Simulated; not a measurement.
Reactions of CH₈AlClSi₂, SMILES `C[SiH2][SiH]([AlH2])Cl`.

Isolated molecules relaxed with PBE0-D4/def2-TZVP; ΔE leaves out vibrations. CBS: MP2 limit from def2 TZ/QZ plus the TZ coupled-cluster correction, frozen cores. This one scheme is used for every species. Functionals use def2-TZVPP. For Ga outer-core shells are correlated without core-valence functions, which leaves a few kJ/mol of doubt a bond. Scalar relativity is left out up to krypton. Each species was taken in one conformer, which may not be the lowest. Close contacts that the SMILES don't draw, and that count in the energies: Cl···Al 2.50 Å in `[SiH3][CH2][AlH][SiH2]Cl`; Al···Cl 2.52 Å in `C[SiH](Cl)[SiH2][AlH2]`.

| reaction | PBE0-D4 (kJ/mol) |
| --- | --- |
| `C[SiH2][SiH]([AlH2])Cl` → `[AlH2][SiH2]Cl` + `C[SiH]` | 261 |
| `C[SiH2][SiH]([AlH2])Cl` + `BF` → `F[BH][AlH2]` + `C[SiH2][SiH2]Cl` | 53 |
| `C[SiH2][SiH]([AlH2])Cl` → `[SiH3][CH2][AlH][SiH2]Cl` | -1 |
| `C[SiH2][SiH]([AlH2])Cl` + `[CH3][GaH2]` → `[AlH2][CH2][GaH2]` + `C[SiH2][SiH2]Cl` | -8 |
| `C[SiH2][SiH]([AlH2])Cl` → `C[SiH]([AlH2])Cl` + `[SiH2]` | 260 |
| `C[SiH2][SiH]([AlH2])Cl` → `C[SiH](Cl)[SiH2][AlH2]` | -44 |
| `C[SiH2][SiH]([AlH2])Cl` + `[SH][GaH2]` → `C[SiH2][S][GaH2]` + `[AlH2][SiH2]Cl` | -50 |

(1) Give the CCSD(T)/CBS values in the same order. (An estimate is asked.)

Largest T1 diagnostic: 0.014, for `[SiH2]`.

Answers

(1) Computed: 242, 50, -8, -19, 240, -40, -60 kJ/mol.

Wall times of runs on species here (3 to 13 atoms): PBE0-D4/def2-TZVPP single point (14 runs), 0.25 to 9.5 s each on 2 to 4 threads; PBE0-D4/def2-TZVP vibrational analysis (11 runs), 0.9 s to 7.8 min each on 2 threads, plus one NVIDIA H100 GPU for one of the runs. They ran on various AMD EPYC, Arm Neoverse and Intel Xeon processors (where recorded). Some hosts and some GPUs were shared, and the program was a development build.
